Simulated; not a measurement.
Results of a calculation; reference values are marked as such.
Species: Mt96+. Configuration: [Ne] 3s2 3p1 (the NIST ground configuration).

Code: a radial shooting solver on a logarithmic mesh with Libxc functionals. Model: scalar-relativistic Kohn-Sham, r2SCAN, spin-polarised, spherical densities, finite nucleus; open shells are filled with parallel spins first; meta-GGA in the generalised Kohn-Sham scheme; Fermi nuclear charge, rms radius 6.02 fm (estimated from 0.836 A^(1/3) + 0.57 fm).

Energy parts (hartree):
total: -29198.6910
kinetic: 41271.5062
electron-nucleus: -71936.8538
Hartree: 1728.5044
exchange-correlation: -261.8478

Orbitals (lengths in bohr, moments of r in powers of bohr; <r^-3> diverges for s and p1/2; r(max) is where P^2 peaks):
1s up: occ. 1; eigenvalue (hartree) -6957.438; r(max) 0.005665; <1/r> 174.6; <r^4> 7.382e-08
1s down: occ. 1; eigenvalue (hartree) -6957.061; r(max) 0.005665; <1/r> 174.6; <r^4> 7.381e-08
2s up: occ. 1; eigenvalue (hartree) -1695.575; r(max) 0.03600; <1/r> 41.66; <r^4> 8.766e-06
2s down: occ. 1; eigenvalue (hartree) -1695.393; r(max) 0.03600; <1/r> 41.66; <r^4> 8.761e-06
2p up: occ. 3; eigenvalue (hartree) -1386.127; <r^-3> 104600; r(max) 0.03278; <1/r> 30.57; <r^4> 9.819e-06
2p down: occ. 3; eigenvalue (hartree) -1385.821; <r^-3> 104600; r(max) 0.03278; <1/r> 30.57; <r^4> 9.811e-06
3s up: occ. 1; eigenvalue (hartree) -679.2054; r(max) 0.1005; <1/r> 15.93; <r^4> 0.0002516
3s down: occ. 1; eigenvalue (hartree) -677.9124; r(max) 0.1004; <1/r> 15.94; <r^4> 0.0002516
3p up: occ. 1; eigenvalue (hartree) -590.9208; <r^-3> 31940; r(max) 0.1061; <1/r> 12.89; <r^4> 0.0003238
3p down: occ. 0; eigenvalue (hartree) -589.6331; <r^-3> 31970; r(max) 0.1060; <1/r> 12.90; <r^4> 0.0003239
3d up: occ. 0; eigenvalue (hartree) -545.0152; <r^-3> 3033; r(max) 0.08581; <1/r> 11.67; <r^4> 0.0002278
3d down: occ. 0; eigenvalue (hartree) -543.9957; <r^-3> 3042; r(max) 0.08571; <1/r> 11.68; <r^4> 0.0002271
4s up: occ. 0; eigenvalue (hartree) -356.2206; r(max) 0.2030; <1/r> 8.192; <r^4> 0.002919
4s down: occ. 0; eigenvalue (hartree) -354.4861; r(max) 0.2021; <1/r> 8.258; <r^4> 0.002872
4p up: occ. 0; eigenvalue (hartree) -320.8516; <r^-3> 13280; r(max) 0.2168; <1/r> 6.968; <r^4> 0.003772
4p down: occ. 0; eigenvalue (hartree) -318.6604; <r^-3> 13560; r(max) 0.2154; <1/r> 7.037; <r^4> 0.003709

The highest occupied level is 3p up at -16079.8 eV. Summed over all electrons, <r^2> = 0.05862 bohr^2, which gives a Langevin (diamagnetic) susceptibility term of -0.0464 x 10^-6 cm^3/mol.

Cost: the calculation behind this took 0.26 s on one thread (processor not recorded).
